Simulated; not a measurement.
The same hydrolysis along the group B, Al, Ga, In.

Computed with an electronic-structure code on PBE0-D4/def2-TZVP structures; ΔE is electronic, products minus reactants. CCSD(T)/CBS adds triple-zeta CCSD(T) − MP2 to the extrapolated MP2 energy (def2 sets, frozen cores). This one scheme is used for every species. Functionals use def2-TZVPP. def2 core potentials past Kr. For Ga, In outer-core shells are correlated without core-valence functions, which leaves a few kJ/mol of doubt a bond. Scalar relativity is left out up to krypton. Each species was taken in one conformer, which may not be the lowest.

```tsv
reaction	ωB97X-V (kJ/mol)	HF/CBS(def2) (kJ/mol)	ωB97M-V (kJ/mol)
`CB(N)N` + H₂O → `CB(N)O` + NH₃	-31	-35	-30
`[CH3][Al]([NH2])[NH2]` + H₂O → `[CH3][Al]([NH2])[OH]` + NH₃	-52	-55	-52
`[CH3][Ga]([NH2])[NH2]` + H₂O → `[CH3][Ga]([NH2])[OH]` + NH₃	-29	-30	-28
`[CH3][In]([NH2])[NH2]` + H₂O → `[CH3][In]([NH2])[OH]` + NH₃	-29	-30	-28
```

Q: Give the CCSD(T)/CBS values in the same order. (Best estimate.)

A: The calculation gave: -27, -49, -23, -25 kJ/mol.

Largest T1 diagnostic: 0.015, for `[CH3][In]([NH2])[OH]`.

Wall-clock times of runs on species here (3 to 11 atoms): PBE0-D4/def2-TZVPP single point (10 runs), 0.2 to 4.2 s each; PBE0-D4/def2-TZVP vibrational analysis (10 runs), 0.8 s to 3.9 min each. They ran on 2 to 4 threads of various AMD EPYC, Arm Neoverse and Intel Xeon processors (where recorded). Some hosts were shared, and the program was a development build.
